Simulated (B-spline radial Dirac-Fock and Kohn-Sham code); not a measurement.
**Scattering functions of Tc²⁺**

System: technetium as Tc²⁺, [Kr] 4d5, inside a Watson sphere of charge -2 and radius 1.6 Å (a model of the Madelung potential; inside it an electron's potential energy is raised by 18.0 eV).

These are calculated numbers from an atomic code on a B-spline grid; the model is Dirac-Fock orbitals of the configuration average with a finite nucleus. f₀ is the Fourier transform of the spherical electron density, S the Waller-Hartree incoherent function, and s = sin θ/λ.

```
s (Å⁻¹)      f₀       S
      0  41.000   0.000
   0.04  40.630   0.428
   0.06  40.182   0.925
   0.07  39.899   1.229
   0.09  39.230   1.917
   0.11  38.443   2.679
   0.14  37.096   3.878
   0.18  35.112   5.465
   0.23  32.552   7.324
   0.28  30.100   9.045
   0.36  26.667  11.593
   0.45  23.623  14.202
   0.57  20.627  17.169
   0.71  17.981  19.872
    0.9  14.942  22.699
   1.13  11.748  25.494
   1.43   8.682  28.449
    1.8   6.589  31.187
   2.26   5.368  33.563
   2.85   4.359  35.613
   3.59   3.228  37.277
   4.52   2.190  38.492
   5.69   1.520  39.303
```

f₀ starts at the number of electrons, 41, and has fallen to half at s ≈ 0.58 Å⁻¹. The sum of ⟨r²⟩ over the electrons is 31.89 bohr².
